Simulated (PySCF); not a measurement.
**AtS: energy against distance**

Set-up: basis At x2c-TZVPPall, S x2c-TZVPPall; spin-free X2C with a Gaussian nucleus; PySCF 2.14. Energies in eV from At + S in their ground configurations at the same level. State: doublet, unpaired electrons π ↑, a mixture of terms (⟨Lz²⟩ = 2.4).

All columns are LDA. A positive dipole means At(−)S(+).

```tsv
R (Å)	E (eV)	μ (D)	Mulliken charge on At (basis-dependent)	HOMO (eV)	LUMO (eV)	Mayer bond order	⟨S²⟩
2.066	-2.106	-1.87	0.28	-4.87	-4.97	1.75	0.75
2.162	-2.835	-1.91	0.25	-5.04	-5.13	1.70	0.75
2.258	-3.211	-1.91	0.23	-5.20	-5.29	1.65	0.75
2.330	-3.329	-1.89	0.21	-5.31	-5.40	1.61	0.75
2.402	-3.347	-1.85	0.20	-5.42	-5.50	1.58	0.75
2.474	-3.291	-1.80	0.18	-5.52	-5.59	1.54	0.75
2.570	-3.135	-1.72	0.16	-5.64	-5.71	1.50	0.75
2.690	-2.861	-1.59	0.14	-5.77	-5.83	1.44	0.75
2.834	-2.473	-1.43	0.12	-5.91	-5.97	1.38	0.75
3.026	-1.938	-1.20	0.09	-6.06	-6.11	1.31	0.76
```

A fit through these points gives, at Re = 2.380 Å, μ = -1.87 D and dμ/dR = 0.573 D/Å; the reduced mass is 27.75 u.

How strong is the fundamental in the double-harmonic approximation, I = 42.26·(dμ/dR)²/μred km/mol?

I = 42.26·(0.573)²/27.75 = 0.500 km/mol at LDA.

Spin–orbit coupling is left out, which matters for elements this heavy, above all for dissociation energies. Counting both spins, an empty level lies below a filled one in this solution, because spin and occupation are held. The state is the lowest determinant that a PBE0 search found; another state may lie lower at other levels.
